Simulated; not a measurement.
Values are calculated unless marked as measured or tabulated.
Ts, configuration [Rn] 5f14 6d10 7s1 7p5 7d1 (a chosen configuration; the ground configuration is not known). Code: a radial shooting solver on a logarithmic mesh with Libxc functionals. Model: scalar-relativistic Kohn-Sham, exchange-only PBE, spin-polarised, spherical densities, finite nucleus; open shells are filled with parallel spins first (spin-orbit coupling, left out, can overturn this in heavy ions); Fermi nuclear charge, rms radius 6.13 fm (estimated from 0.836 A^(1/3) + 0.57 fm).

Unscreened Slater integrals over Kohn-Sham orbitals (hartree). They are taken over the spin-up orbitals.

integral,value
"F0(7d,7d)",0.11750
"F2(7d,7d)",0.055716
"F4(7d,7d)",0.035000
"F0(7d,7p)",0.15850
"F2(7d,7p)",0.045664
"G1(7d,7p)",0.033587
"G3(7d,7p)",0.020830
"F0(7d,7s)",0.16195
"G2(7d,7s)",0.0058238
"F0(7d,6d)",0.16359
"F2(7d,6d)",0.018127
"F4(7d,6d)",0.0058914
"G0(7d,6d)",0.0023208
"G2(7d,6d)",0.0030427
"G4(7d,6d)",0.0025603
"F0(7p,7p)",0.33880
"F2(7p,7p)",0.18511
"F0(7p,7s)",0.38897
"G1(7p,7s)",0.18889
"F0(7p,6d)",0.41211
"F2(7p,6d)",0.14511
"G1(7p,6d)",0.057690
"G3(7p,6d)",0.048582
"F0(7s,7s)",0.48840
"F0(7s,6d)",0.54939
"G2(7s,6d)",0.18176
"F0(6d,6d)",0.67016
"F2(6d,6d)",0.36199
"F4(6d,6d)",0.24626

Derived for the open shells (J is the average intra-shell exchange parameter used in DFT+U). 7p: J = F2/5 = 0.03702 hartree. 7d: Racah B = F2/49 - 5 F4/441 = 0.0007402 hartree, C = 35 F4/441 = 0.002778 hartree, C/B = 3.75, F4/F2 = 0.628, J = (F2 + F4)/14 = 0.006480 hartree.

Run time: the run behind this needed 0.5 s of wall time on one thread (processor not recorded).
